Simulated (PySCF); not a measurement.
Ga(H)2(F)(MeCN) (C₂H₅FGaN), SMILES N#CC.[F][GaH2] (of its parts, which are bonded in the computed structure), neutral, multiplicity 1.

The structure is a stationary point at ωB97X-D3(BJ)/def2-SVP. The structure was generated by enumeration; whether it is a known compound was not checked.

Two levels are set side by side: TDDFT-PBE/def2-SVPD (PySCF) and TDDFT-M06-2X/def2-SVPD (PySCF). Vertical, same geometry. The lowest singlet is HOMO→LUMO 100 % with PBE and HOMO→LUMO+1 83 % with the other functional; states are paired by order. Differences are taken from unrounded values.

| quantity | TDDFT-PBE |
|---|---|
| lowest singlet excitation (eV) | 4.40 |
| lowest triplet excitation (TDA) (eV) | 4.37 |
| first bright state (f over 0.05) (eV) | 6.14 |
| its oscillator strength | 0.06 |

Task: These are the TDDFT-PBE values. What does TDDFT-M06-2X give? (Estimate from the structure and the level; the computed values follow.)

Result: 
```tsv
quantity	TDDFT-M06-2X	TDDFT-PBE minus TDDFT-M06-2X
lowest singlet excitation (eV)	6.51	-2.11
lowest triplet excitation (TDA) (eV)	6.36	-2.00
first bright state (f over 0.05) (eV)	7.00	-0.86
its oscillator strength	0.11	-0.04
```

Functionals without exact exchange tend to place singlet excitations lower, as here. Differences between two approximate levels are no errors against the true value.

Rough cost on one machine, each run with all the roots and properties that it gave: TDDFT-M06-2X against TDDFT-PBE about 20 times.
